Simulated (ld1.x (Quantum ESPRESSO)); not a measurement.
# Transferability test, PAW potential for C

- Element: carbon (C)
- Generator: ld1.x (Quantum ESPRESSO) 7.5
- Type: PAW
- Functional: Wu–Cohen
- Relativity: scalar-relativistic
- Frozen core: [He]
- Valence charge: 4
- Reference configuration: 2s2 2p2
- Partial waves: 2s (bound): rcut 0.95, rcutus 1.05 bohr; 2s channel at 3.25 Ry: rcut 0.95, rcutus 1.05 bohr; 2p (bound): rcut 2.15, rcutus 2.90 bohr; 2p channel at 0.55 Ry: rcut 2.15, rcutus 2.90 bohr
- Local potential: all-electron potential smoothed inside 1.25 bohr (lloc = -1)
- Core correction: Bessel-smoothed model core, default radius (core density twice the valence density)
- Augmentation charge: PSQ, inside the norm-conserving radii

Energies are relative to the spin-unpolarised reference configuration 2s2 2p2; without spin polarisation the order of configurations can differ from experiment. The frozen-core shift is the all-electron ΔE with the core orbitals held at their reference shape minus the fully relaxed ΔE.

Its overlap operator is not positive definite in a basis up to 400 Ry (lowest eigenvalue p -1.98), so the file is unfit for use: the generalised eigenproblem breaks down once the basis is large enough, and its test numbers describe a broken file.

| valence configuration | charge | ΔE all-electron (eV) | error AE − PS (meV) | frozen-core shift (meV) |
| --- | --- | --- | --- | --- |
| 2s2 2p1 | +1 | 10.816 | +136 | +0.3 |
| 2s2 2p0 | +2 | 34.888 | +0.1 | +4.7 |
| 2s1 2p0 | +3 | 82.933 | -20 | +23 |
| 2s0 2p4 | 0 | 16.882 | +0.5 | +1.5 |
| 2s1 2p3 | 0 | 8.434 | +0.8 | +0.4 |
| 2s1 2p2 | +1 | 19.533 | +216 | +0.7 |
| 2s2 2p2.3 | -0.3 | -1.145 | +30 | 0.0 |

Levels in the configuration 2s2 2p2.3:

```csv
level,all-electron (eV),pseudo (eV)
2s,-10.732,-10.946
2p,-2.455,-2.663
```

The ghost test of this file was not conclusive.

Time and hardware: the calculation behind this took 1.6 s of wall time on one thread (processor not recorded).
